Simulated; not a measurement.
Problem. Coherent X-ray form factor from a spherical all-electron density. Calculated with a radial shooting solver on a logarithmic mesh with Libxc functionals: non-relativistic Kohn-Sham, LB94 model potential, spin-polarised, spherical densities, point nucleus.

sin(theta)/lambda (1/angstrom),f0 (electrons)
0.05,100.263
0.1,98.141
0.15,94.878
0.2,90.809
0.25,86.288
0.3,81.624
0.4,72.703
0.5,64.937
0.6,58.395
0.8,48.209
1,40.910
1.25,34.498
1.5,29.619
2,21.622

The species is in the configuration that NIST lists as its ground one. Which atom or ion scatters so?

Solution. The bohrium ion Bh6+, [Rn] 5f14 6d1. Extrapolating in s^2 from the first two rows gives f0(0) = 101.0, near the electron count 101; among species with that count, the fall with angle is slower the higher Z, and the table is that of Z = 107; from so few rows the species is fixed only to a neighbour or two.

Cost: the calculation behind this took 0.22 s (wall time) on one thread (processor not recorded).
